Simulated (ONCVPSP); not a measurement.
Varying the ONCV potential for Np

Base potential:

- Element: Np (Z = 93)
- Generator: ONCVPSP 4.0.1
- Type: optimised norm-conserving Vanderbilt (ONCV)
- Functional: PBE
- Relativity: non-relativistic
- Frozen core: [Xe] 4f14 5d10
- Valence charge: 15
- Reference configuration: 5f5 6s2 6p6 7s2
- Partial waves: 6s+7s: rc 3.10 bohr, ncon 4, nbas 7, qcut 4.3 1/bohr, 2 projectors; 6p: rc 2.00 bohr, ncon 3, nbas 7, qcut 4.8 1/bohr, 1 projector; d scattering state at 0.12 Ha: rc 2.85 bohr, ncon 4, nbas 8, qcut 3.2 1/bohr, 2 projectors, debl 3.8 Ha; 5f: rc 1.05 bohr, ncon 4, nbas 9, qcut 12.4 1/bohr, local
- Local potential: the f channel
- Core correction: Teter function, fcfact 5.75, rcfact 1.35

In the d channel the program set the typed energies aside and used 0.050, 3.850 Ha.

All-electron outer shells of the reference configuration (PBE, non-relativistic, ld1.x):

```tsv
shell	level (eV)	outermost node (bohr)	outermost maximum (bohr)
6s	-34.21	0.87	1.54
6p	-20.57	0.92	1.68
5f	-7.21	0.42	0.97
7s	-3.19	2.02	4.23
```

Cutoffs, loose and tight: the cutoffs (Ha) at which the residual kinetic energy of the hardest occupied pseudo-wave falls to 1 and 0.1 mHa per electron. They do not see the model core or the augmentation charge, which bear on the density cutoff. Test errors are all-electron minus pseudo excitation energies from the reference, over the configurations 5f4 6s2 6p6 6d1 7s2; 5f4 6s2 6p6 6d1 7s1; 5f4 6s2 6p6 6d1 7s0; 5f3 6s2 6p6 7s0. A dash means not determined; rows that change the core or the reference have their own tests.

A true bound ghost makes a file unfit for plane-wave use even where its test errors are small: the radial tests pick states by their node count and pass the ghost by.

```tsv
change	outcome	cutoff, loose	cutoff, tight	bound ghosts	GHOST(+) flags above zero	largest test error (meV)
base	generated, projector energies reset by the program	67 Ha	81 Ha	s, p	s, d	-122
p: nproj 2	generated, projector energies reset by the program	67 Ha	81 Ha	s, p	s, d	-198
core correction Teter function, fcfact 5.75, rcfact 1.02	generated, projector energies reset by the program	67 Ha	81 Ha	s, p	s, d	-107
f: rc 0.68	generated, projector energies reset by the program	780 Ha	1133 Ha	s, p, d	d	+179
core correction Teter function, fcfact 5.25, rcfact 1.25	generated, projector energies reset by the program	67 Ha	81 Ha	s, p	s, d	-117
reference 5f3.5 6s2 6p6 6d1.5 7s2; wave d scattering state at 0.12 Ha: rc 2.85 bohr, ncon 4, nbas 8, qcut 3.2 1/bohr, 2 projectors, debl 3.8 Ha becomes 6d: rc 2.85 bohr, ncon 4, nbas 8, qcut 3.2 1/bohr, 2 projectors, debl 3.8 Ha	generated	68 Ha	83 Ha	s, p	s, d	-20
all radii but the core radius scaled by about 1.32 (s 4.10, p 2.64, d 3.76, f 1.38 bohr)	generated, projector energies reset by the program	56 Ha	64 Ha	s, p, d	s, d	+305
core correction Teter function, fcfact 2, rcfact 1.35	generated, projector energies reset by the program	67 Ha	81 Ha	s, p	s, d	-103
```

Timing: 8 timed runs behind this took 7 to 9 s of wall time each (median 8.2 s), on one thread (processor not recorded).
